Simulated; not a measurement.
Reaction (substitution at a C–C bond): `C[CH](C)[InH2]` + `N=C(O)O` → `COC(=N)O` + `C[CH2][InH2]`

Isolated molecules relaxed with PBE0-D4/def2-TZVP; ΔE leaves out vibrations. CCSD(T)/CBS adds triple-zeta CCSD(T) − MP2 to the extrapolated MP2 energy (def2 sets, frozen cores). DFT in def2-TZVPP. Elements past krypton have def2 core potentials. For In outer-core shells are correlated without core-valence functions, which leaves a few kJ/mol of doubt a bond. One conformer a species, not always the lowest.

```
             level  ΔE (kJ/mol)
       LDA (SPW92)         31.6
      CAM-B3LYP-D4         25.5
           ωB97X-V         27.6
RPA@PBE/def2-TZVPP         29.5
```

(1) What does CCSD(T)/CBS give? (An estimate is asked.)

Largest T1 diagnostic among the species: 0.013.

## Answers

(1) The calculation gave: +36.1 kJ/mol. The listed levels differ from it by -4.5, -10.6, -8.5, -6.6 kJ/mol.

In def2-TZVPP, CCSD(T) changes the Hartree–Fock value by +12.8 kJ/mol (the triples alone add +0.8 kJ/mol) and MP2 changes it by +18.4 kJ/mol. The D4 term adds +3.5 kJ/mol with B3LYP and +1.9 kJ/mol with PBE0; it sums over pairs of atoms, weighted by their polarisabilities, and B3LYP, whose exchange is more repulsive, gets the larger term.

B3LYP here is the variant with VWN-RPA as its local correlation; programs differ in this.

CCSD(T)/CBS has its own doubt, a few kJ/mol and more with outer-core shells, so smaller differences from it don't rank the levels.

Wall times of runs on species here (7 to 13 atoms): PBE0-D4/def2-TZVPP single point (4 runs), 1.5 to 7 s each; B3LYP-D4/def2-TZVPP single point (4 runs), 1.9 to 13 s each; PBE0-D4/def2-TZVP relaxation (4 runs), 12 to 79 s each; PBE0-D4/def2-TZVP vibrational analysis (4 runs), 47 s to 10 min each. They ran on 2 to 4 threads of Arm Neoverse V2 (where recorded). Some hosts were shared with other jobs. The program was a development build.
